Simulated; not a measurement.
Results of a calculation; reference values are marked as such.
All-electron atom: Db2+ in [Rn] 5f14 6d2 7s1 (the NIST ground configuration).

Code: a radial shooting solver on a logarithmic mesh with Libxc functionals. Model: Dirac Kohn-Sham, exchange-only PBE, spin-unpolarised, spherical densities, finite nucleus; open shells are shared between the two j in proportion to 2j + 1; Fermi nuclear charge, rms radius 5.96 fm (estimated from 0.836 A^(1/3) + 0.57 fm).

Energy parts (hartree):
| part | energy |
|---|---|
| total | -39711.6103 |
| kinetic | 53121.2010 |
| electron-nucleus | -106629.9734 |
| Hartree | 14407.0614 |
| exchange | -609.8994 |

Orbitals (lengths in bohr, moments of r in powers of bohr):
orbital  occ.  eigenvalue (hartree)   <1/r>
1s1/2       2             -5920.062   159.1
2s1/2       2             -1166.885   41.68
2p1/2       2             -1133.064   41.91
2p3/2       4             -854.8105   26.61
3s1/2       2             -306.9883   14.85
3p1/2       2             -290.8755   14.82
3p3/2       4             -224.6017   10.75
3d3/2       4             -199.3360   10.65
3d5/2       6             -187.1373   9.961
4s1/2       2             -84.56530   6.357
4p1/2       2             -76.88751   6.262
4p3/2       4             -58.50815   4.872
4d3/2       4             -46.47034   4.703
4d5/2       6             -43.31339   4.459
4f5/2       6             -27.45829   4.233
4f7/2       8             -26.55672   4.141
5s1/2       2             -20.69931   2.911
5p1/2       2             -17.41297   2.803
5p3/2       4             -12.44300   2.264
5d3/2       4              -7.64603   2.049
5d5/2       6              -6.92200   1.948
5f5/2       6              -1.50956   1.486
5f7/2       8              -1.38696   1.442
6s1/2       2              -3.65049   1.229
6p1/2       2              -2.60543   1.108
6p3/2       4              -1.76805  0.8755
6d3/2     0.8              -0.68203  0.6010
6d5/2     1.2              -0.62868  0.5617
7s1/2       1              -0.73089  0.4517

The highest occupied level is 6d5/2 at -17.107 eV. For comparison, the ionisation energy in NIST's Atomic Spectra Database is 23 eV (theoretical). In exact Kohn-Sham theory the highest level is minus the ionisation energy, but local and semilocal functionals leave it too shallow, through self-interaction and a potential that decays too fast; potentials with the right tail come closer. The density falls to 0.001 e/bohr^3 at r = 4.16 bohr.

Beside tabulated values, note that spin-unpolarised runs miss the spin-polarisation part of the exchange energy of open shells.

Time and hardware: the calculation behind this took 0.28 s (wall time) on one thread (processor not recorded).
